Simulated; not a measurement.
The numbers below are computed, except where a source is named.
Valence configurations of Rf (all share [Rn]). Level of theory: scalar-relativistic Kohn-Sham, LDA (Slater exchange, Perdew-Wang correlation), spin-unpolarised, spherical densities, finite nucleus; Fermi nuclear charge, rms radius 5.95 fm (estimated from 0.836 A^(1/3) + 0.57 fm) (a radial shooting solver on a logarithmic mesh with Libxc functionals). Energies are relative to 5f14 6d2 7s2; eigenvalues in eV.

| valence | E (eV) | e(5f) | e(6d) | e(7p) | e(7s) |
|---|---|---|---|---|---|
| 5f14 6d2 7s2 | 0.000 | -17.568 | -2.339 | - | -6.012 |
| 5f14 6d3 7s1 | 3.732 | -16.880 | -2.064 | - | -5.860 |
| 5f14 6d2 7p2 | 10.312 | -21.106 | -5.045 | -2.688 | - |
| 5f14 6d2 7s0.5 7p1.5 | 7.577 | -20.269 | -4.418 | -2.388 | -7.758 |
| 5f14 6d2 7s1.5 7p0.5 | 2.421 | -18.510 | -3.075 | -1.698 | -6.645 |
| 5f14 6d2 7s1 7p1 | 4.946 | -19.406 | -3.764 | -2.063 | -7.222 |
| 5f14 7s1.5 7p2.5 | 7.544 | -24.590 | - | -3.214 | -9.569 |
| 5f13.5 6d2 7s1.5 7p1 | 11.750 | -22.532 | -4.551 | -2.140 | -7.628 |
| 5f13.5 6d2 7s2 7p0.5 | 9.062 | -21.601 | -3.818 | -1.760 | -7.027 |
| 5f14 6d1 7s2 7p1 | 1.598 | -20.495 | -4.309 | -2.140 | -7.551 |

NIST lists [Rn] 5f14 6d2 7s2 as the ground configuration; this level of theory agrees among the configurations tried. The energies are those of spherical spin-averaged densities, not of single terms.

Cost: 10 timed runs behind this needed 0.25 to 0.29 s of wall time each (median 0.27 s), on one thread (processor not recorded).
